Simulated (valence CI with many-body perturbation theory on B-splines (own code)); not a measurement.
# Forbidden lines of Ds105+

Level of theory: configuration interaction combined with many-body perturbation theory (CI+MBPT): three valence electrons over a frozen Dirac-Fock core [He], radial functions for each j: 11 s, 11 p, 10 d, 8 f, 5 g, 2 h, with the one-electron correlation potential Σ1 (screened to all orders), the two-electron term Σ2, the three-electron term Σ3, Breit, model QED; selected single and double excitations, second order for the rest, scaled by the run's own slope (own B-spline code, finite nucleus).

No measured spectrum was set against this ion. As an estimate, large intervals hold to a few tenths of a per cent, small ones and those within an open d or f shell to about a per cent.

Lines 51 to 100 of 120 in falling wavelength, among levels below 46230 eV, chosen from the decays that carry over 1 % of a level's rate. Wavelengths and rates use the calculated energies. Electric multipoles are in the length gauge, E1 and E2 with the static RPA response of the core. Weak lines are less certain than strong ones. Lines between different terms over intervals too small for the method are left out, as are lines whose strength nearly cancels. The highest levels of a list are the least certain.

Levels are named by their leading jj configuration (3d3/2^4 stands for four electrons in 3d with j = 3/2), which in mixed levels can hold well under half, so a name can repeat and another be missing. Letters in brackets count levels of one name in rising energy.

```
λ vac (nm)                          Upper                       Lower  Type   A (s⁻¹)  Branch %
   0.03803             (2s^2 3p3/2) J=3/2          (2s^2 2p1/2) J=1/2    E2  2.20e+13      11.0
   0.03803             (2s^2 3p3/2) J=3/2          (2s^2 2p1/2) J=1/2    M1  3.02e+12       1.5
   0.03803         (2s 2p3/2 3p3/2) J=7/2  (2s 2p1/2 2p3/2) J=3/2 [a]    E2  1.35e+13       8.2
   0.03801     (2s 2p3/2 3p3/2) J=5/2 [a]      (2s 2p1/2 2p3/2) J=5/2    E2  1.31e+13       1.1
   0.03799     (2s 2p3/2 3p3/2) J=1/2 [b]  (2s 2p1/2 2p3/2) J=3/2 [b]    E2  1.86e+13       1.5
   0.03759     (2s 2p1/2 3d3/2) J=3/2 [a]          (2s^2 2p1/2) J=1/2    E2  4.92e+13       1.6
   0.03759  (2p1/2 2p3/2 3d3/2) J=5/2 [a]      (2s 2p1/2 2p3/2) J=1/2    E2  4.74e+13       2.5
   0.03757      (2p1/2 2p3/2 3d3/2) J=7/2  (2s 2p1/2 2p3/2) J=3/2 [b]    E2  9.98e+13       7.1
   0.03755         (2s 2p1/2 3d3/2) J=5/2          (2s^2 2p1/2) J=1/2    E2  1.43e+14       8.9
   0.03753          (2p1/2^2 3d3/2) J=3/2          (2s 2p1/2^2) J=1/2    E2  1.85e+14      10.6
   0.03750         (2s 2p3/2 3d3/2) J=7/2          (2s^2 2p3/2) J=3/2    E2  1.36e+14       1.4
   0.03741  (2p1/2 2p3/2 3d3/2) J=5/2 [a]      (2s 2p1/2 2p3/2) J=5/2    E2  6.03e+13       3.1
   0.03740      (2p1/2 2p3/2 3d3/2) J=7/2      (2s 2p1/2 2p3/2) J=5/2    E2  7.32e+13       5.2
   0.03737  (2p1/2 2p3/2 3d3/2) J=5/2 [a]  (2s 2p1/2 2p3/2) J=3/2 [a]    E2  6.86e+13       3.6
   0.03737  (2p1/2 2p3/2 3d3/2) J=3/2 [b]      (2s 2p1/2 2p3/2) J=5/2    E2  1.54e+14       1.2
   0.03737  (2p1/2 2p3/2 3d3/2) J=3/2 [a]  (2s 2p1/2 2p3/2) J=3/2 [a]    E2  1.36e+14       3.1
   0.03736      (2p1/2 2p3/2 3d3/2) J=7/2  (2s 2p1/2 2p3/2) J=3/2 [a]    E2  1.48e+13       1.1
   0.03735  (2p1/2 2p3/2 3d3/2) J=1/2 [a]  (2s 2p1/2 2p3/2) J=3/2 [a]    E2  1.51e+14       4.6
   0.03735  (2p1/2 2p3/2 3d3/2) J=1/2 [b]      (2s 2p1/2 2p3/2) J=5/2    E2  1.75e+14       1.5
   0.03733     (2s 2p1/2 5p1/2) J=1/2 [a]  (2s 2p1/2 2p3/2) J=3/2 [a]    E2  1.75e+13       1.2
   0.03731     (2s 2p3/2 3d3/2) J=1/2 [b]          (2s^2 2p3/2) J=3/2    E2  1.03e+14       1.2
   0.03724         (2s 2p3/2 3d5/2) J=9/2      (2s 2p1/2 2p3/2) J=5/2    M2  1.73e+12      15.8
   0.03724         (2s 2p3/2 3d5/2) J=9/2      (2s 2p1/2 2p3/2) J=5/2    E3  2.50e+11       2.3
   0.03720         (2s 2p3/2 3d5/2) J=9/2  (2s 2p1/2 2p3/2) J=3/2 [a]    E3  5.34e+11       4.9
   0.03686  (2p1/2 2p3/2 3d5/2) J=3/2 [a]      (2s 2p1/2 2p3/2) J=1/2    E2  7.60e+13       1.2
   0.03685  (2p1/2 2p3/2 3d5/2) J=5/2 [a]  (2s 2p1/2 2p3/2) J=3/2 [b]    E2  8.99e+13       1.3
   0.03681     (2s 2p1/2 3d5/2) J=5/2 [b]          (2s^2 2p1/2) J=1/2    E2  1.92e+14       2.3
   0.03681          (2p1/2^2 3d5/2) J=5/2          (2s 2p1/2^2) J=1/2    E2  1.85e+14       2.3
   0.03681         (2s 2p1/2 3d5/2) J=3/2          (2s^2 2p1/2) J=1/2    E2  2.29e+14       2.8
   0.03680      (2p1/2 2p3/2 3d5/2) J=1/2  (2s 2p1/2 2p3/2) J=3/2 [b]    E2  7.41e+13       1.2
   0.03678     (2s 2p3/2 3d5/2) J=5/2 [a]          (2s^2 2p3/2) J=3/2    E2  1.19e+14       1.6
   0.03678     (2s 2p1/2 5p3/2) J=3/2 [b]  (2s 2p1/2 2p3/2) J=3/2 [b]    E2  3.82e+13       1.1
   0.03678         (2s 2p1/2 5p3/2) J=1/2  (2s 2p1/2 2p3/2) J=3/2 [b]    E2  8.85e+13       1.9
   0.03676     (2s 2p3/2 3d5/2) J=3/2 [a]          (2s^2 2p3/2) J=3/2    E2  2.24e+14       3.1
   0.03673         (2s 2p3/2 3d5/2) J=1/2          (2s^2 2p3/2) J=3/2    E2  2.30e+14       2.5
   0.03672  (2p1/2 2p3/2 3d5/2) J=7/2 [a]      (2s 2p1/2 2p3/2) J=5/2    E2  1.47e+13       1.5
   0.03671      (2p1/2 2p3/2 3d5/2) J=9/2      (2s 2p1/2 2p3/2) J=5/2    E2  2.00e+14      22.7
   0.03668  (2p1/2 2p3/2 3d5/2) J=7/2 [a]  (2s 2p1/2 2p3/2) J=3/2 [a]    E2  1.83e+14      19.2
   0.03663     (2s 2p3/2 3d5/2) J=7/2 [b]          (2s^2 2p3/2) J=3/2    E2  1.50e+14       4.5
   0.03661          (2p1/2^2 5f5/2) J=5/2       (2p1/2^2 2p3/2) J=3/2    E2  1.23e+13       1.2
   0.03659     (2s 2p1/2 5f7/2) J=7/2 [a]  (2s 2p1/2 2p3/2) J=3/2 [b]    E2  1.74e+13       1.7
   0.03655         (2s 2p1/2 5f7/2) J=5/2      (2s 2p1/2 2p3/2) J=1/2    E2  3.88e+13       3.8
   0.03654          (2p1/2^2 5f7/2) J=7/2       (2p1/2^2 2p3/2) J=3/2    E2  5.14e+13       5.4
   0.03654     (2s 2p1/2 5f7/2) J=7/2 [b]  (2s 2p1/2 2p3/2) J=3/2 [b]    E2  3.20e+13       3.2
   0.03654         (2s 2p1/2 5f7/2) J=5/2  (2s 2p1/2 2p3/2) J=3/2 [b]    E2  1.22e+13       1.2
   0.03642             (2s^2 5f5/2) J=5/2          (2s^2 2p3/2) J=3/2    E2  1.38e+13       1.2
   0.03639     (2s 2p1/2 5f7/2) J=7/2 [a]  (2s 2p1/2 2p3/2) J=3/2 [a]    E2  3.02e+13       2.9
   0.03639         (2s 2p1/2 5f7/2) J=9/2      (2s 2p1/2 2p3/2) J=5/2    E2  4.26e+13       4.2
   0.03635             (2s^2 5f7/2) J=7/2          (2s^2 2p3/2) J=3/2    E2  4.21e+13       3.9
   0.03071         (2s 2p1/2 4p3/2) J=5/2          (2s 2p1/2^2) J=1/2    E2  8.88e+12       2.3
```

Run time: the run behind this took 1.8 min of wall time on one thread of Arm Neoverse V1. The host was shared, so the time is rough.
